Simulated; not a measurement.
Program: an electronic-structure code. Geometries: PBE0-D4/def2-TZVP. ΔE: electronic, gas phase. CCSD(T)/CBS is the MP2 limit (def2-TZVPP, def2-QZVPP) plus CCSD(T) − MP2 in def2-TZVPP, frozen cores. Functionals use def2-TZVPP. Elements past krypton have def2 core potentials. For Sb outer-core shells are correlated without core-valence functions, which leaves a few kJ/mol of doubt a bond. One conformer a species, not always the lowest.

`C[SiH](Cl)[SiH2]O` + `[CH3][SbH][SH]` → `C[S][SbH][CH3]` + `O[SiH2][SiH2]Cl`  (substitution at a C–Si bond)

**Question.** Is it downhill or uphill in electronic energy at CCSD(T)/CBS, and by how much? (Estimate.)

**Answer.** Computed: Uphill: ΔE = +61.0 kJ/mol.

**Question.** What do these levels give: r2SCAN-D4, r2SCAN, HF/def2-TZVPP, SCS-MP2/def2-TZVPP, HF/def2-QZVPP, MP2/def2-QZVPP? (Estimate.)

**Answer.** The calculation gave: r2SCAN-D4 64.4, r2SCAN 64.1, HF/def2-TZVPP 60.5, SCS-MP2/def2-TZVPP 59.8, HF/def2-QZVPP 60.1, MP2/def2-QZVPP 61.3 kJ/mol.

Largest T1 diagnostic among the species: 0.012.

Wall times of runs on species here (8 to 12 atoms): PBE0-D4/def2-TZVPP single point (4 runs), 2.7 to 4.7 s each; CCSD(T)/def2-TZVPP single point (4 runs), 42 s to 4.7 min each. They ran on 2 to 4 threads of AMD EPYC 7B13 or Arm Neoverse V1 (where recorded). Some hosts were shared, and the program was a development build.
